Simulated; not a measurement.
A set of 12 reactions (ligand exchange), with CCSD(T)/CBS values in kJ/mol:

```json
{"reaction": "`[OH][Al]([F])[CH2][SeH]` + `BO` → `B[O][Al]([OH])[F]` + `C[SeH]`", "ΔE": "-113.0"}
{"reaction": "`CO[SiH](C#N)OC` + H–F → `CO[SiH](F)OC` + `C#N`", "ΔE": "-119.4"}
{"reaction": "`F[SiH](F)[AlH2]` + H₂S → `F[SiH]([AlH2])S` + H–F", "ΔE": "70.5"}
{"reaction": "`[Cl][Al]([Cl])[I]` + H–F → `[F][Al]([Cl])[Cl]` + HI", "ΔE": "-25.0"}
{"reaction": "`FC[B](Cl)[GaH2]` + NH₃ → `NB(Cl)CF` + `[GaH3]`", "ΔE": "-120.4"}
{"reaction": "`F[SiH2][SbH2]` + HCl → `Cl[SiH2][SbH2]` + H–F", "ΔE": "27.3"}
{"reaction": "`F[C@@H]([SiH3])[C@@H](F)Cl` + `OB(O)[TeH]` → `OB(O)[Te][SiH3]` + `FCC(F)Cl`", "ΔE": "-96.7"}
{"reaction": "`S=CBS` + CH₃NH₂ → `CNBC=S` + H₂S", "ΔE": "-54.1"}
{"reaction": "`COB(N)OC` + H₂S → `COB(S)OC` + NH₃", "ΔE": "24.9"}
{"reaction": "`FC[SiH2][SiH3]` + H₂Te → `[SiH3][SiH2][TeH]` + `CF`", "ΔE": "-89.2"}
{"reaction": "`[CH3][GeH]([F])[SiH2]F` + `CC(=O)O` → `CC(=O)O[SiH2]F` + `[CH3][GeH2][F]`", "ΔE": "-99.3"}
{"reaction": "`CC[SiH](O)[SiH3]` + `BO` → `BO[SiH](O)[SiH3]` + `CC`", "ΔE": "-107.5"}
```

Isolated molecules relaxed with PBE0-D4/def2-TZVP; ΔE leaves out vibrations. CCSD(T)/CBS is the MP2 limit (def2-TZVPP, def2-QZVPP) plus CCSD(T) − MP2 in def2-TZVPP, frozen cores. This one scheme is used for every species. DFT in def2-TZVPP. B3LYP here is the variant with VWN-RPA as its local correlation; programs differ in this. Elements past krypton have def2 core potentials. For Ga, Ge, I, Sb, Se, Te outer-core shells are correlated without core-valence functions, which leaves a few kJ/mol of doubt a bond. Scalar relativity is left out up to krypton. One conformer a species, not always the lowest. Close contacts that the SMILES don't draw, and that count in the energies: Se···Al 2.74 Å in `[OH][Al]([F])[CH2][SeH]`; S···Al 2.53 Å in `F[SiH]([AlH2])S`.

(1) Give the mean, mean absolute and largest difference (level minus CCSD(T)/CBS, kJ/mol) for: r2SCAN-D4, B3LYP-D4, ωB97X-V, B2PLYP, PBE, PBE0, B3LYP, MP2/def2-TZVPP, HF/def2-QZVPP, MP2/def2-QZVPP, SCS-MP2/def2-QZVPP, HF/CBS(def2), MP2/CBS(def2), CCSD/CBS(def2). (Estimate.)

The largest T1 diagnostic in the set is 0.017, for `S=CBS` (customary mark 0.02).

CCSD(T)/CBS is a level of theory with its own doubt, and the functionals carry their triple-zeta basis error, so these figures describe this set and don't rank the functionals.

Answers

(1) The calculation gave: 
```tsv
level	mean	mean absolute	largest
r2SCAN-D4	-0.4	4.6	-9.5
B3LYP-D4	0.1	5.5	-10.5
ωB97X-V	0.5	5.1	10.0
B2PLYP	-0.9	6.4	-12.7
PBE	3.9	7.9	25.8
PBE0	1.6	5.1	16.9
B3LYP	0.4	9.5	-18.3
MP2/def2-TZVPP	-2.1	3.5	-8.4
HF/def2-QZVPP	-4.8	20.2	52.7
MP2/def2-QZVPP	-2.5	4.3	-7.7
SCS-MP2/def2-QZVPP	-2.2	4.3	9.5
HF/CBS(def2)	-4.9	20.4	53.1
MP2/CBS(def2)	-2.5	5.2	-10.8
CCSD/CBS(def2)	-0.4	3.2	8.8
```

Wall-clock times of runs on species here (2 to 15 atoms): PBE0-D4/def2-TZVPP single point (41 runs), 0.15 to 8.5 s each on 2 to 8 threads, plus one NVIDIA H100 GPU for 4 of the runs; wB97X-V/def2-TZVPP single point (41 runs), 0.4 to 17 s each on 2 to 8 threads, plus one NVIDIA H100 GPU for 4 of the runs; MP2/def2-QZVPP single point (28 runs), 4.4 to 51 s each on 2 to 8 threads, plus one NVIDIA H100 GPU for 5 of the runs; PBE0-D4/def2-TZVP vibrational analysis (31 runs), 1.2 s to 5.1 min each on 2 to 8 threads. They ran on various AMD EPYC, Arm Neoverse and Intel Xeon processors (where recorded). Some hosts and some GPUs were shared, so the times are rough. The program was a development build.
